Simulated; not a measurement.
Species: At5+. Configuration: [Hg].

Calculated with a radial shooting solver on a logarithmic mesh with Libxc functionals: scalar-relativistic Kohn-Sham, r2SCAN, spin-polarised, spherical densities, finite nucleus; meta-GGA in the generalised Kohn-Sham scheme; Fermi nuclear charge, rms radius 5.5391 fm.

Energy parts (hartree):
total: -22857.4748
kinetic: 26097.5991
electron-nucleus: -57097.3445
Hartree: 8552.2728
exchange-correlation: -410.0023

Orbitals (lengths in bohr, moments of r in powers of bohr; r(90%) holds 90 % of the orbital's charge):
orbital,occ.,eigenvalue (hartree),<r>,<r^4>,r(90%),<r^2>
1s,2,-3528.963,0.01529,2.957e-07,0.0281,0.0003253
2s,2,-642.6396,0.06430,0.00004199,0.100,0.004909
2p,6,-546.9363,0.05883,0.00003574,0.0961,0.004237
3s,2,-158.8077,0.1658,0.001493,0.243,0.03146
3p,6,-131.5448,0.1684,0.001697,0.252,0.03291
3d,10,-104.9109,0.1529,0.001307,0.237,0.02733
4s,2,-39.23609,0.3632,0.03175,0.520,0.1487
4p,6,-30.27069,0.3880,0.04289,0.561,0.1709
4d,10,-20.22435,0.4061,0.05643,0.603,0.1901
4f,14,-9.25414,0.4176,0.08084,0.656,0.2070
5s,2,-8.98773,0.7906,0.6955,1.12,0.6992
5p,6,-6.40287,0.8943,1.177,1.28,0.8989
5d,10,-3.47971,1.101,2.980,1.62,1.382
6s,2,-2.53503,1.769,16.96,2.50,3.479

The highest occupied level is 6s at -68.982 eV. The density falls to 0.001 e/bohr^3 at r = 3.11 bohr. The electron density at the nucleus is 3.806e+06 e/bohr^3 (large components only). For comparison, the ionisation energy in NIST's Atomic Spectra Database is 72 eV (theoretical). In exact Kohn-Sham theory the highest level is minus the ionisation energy, but local and semilocal functionals leave it too shallow, through self-interaction and a potential that decays too fast; potentials with the right tail come closer.

Beside tabulated values, note that scalar-relativistic runs lack spin-orbit coupling.

Timing: the run behind this needed 0.25 s of wall time on one thread (processor not recorded).
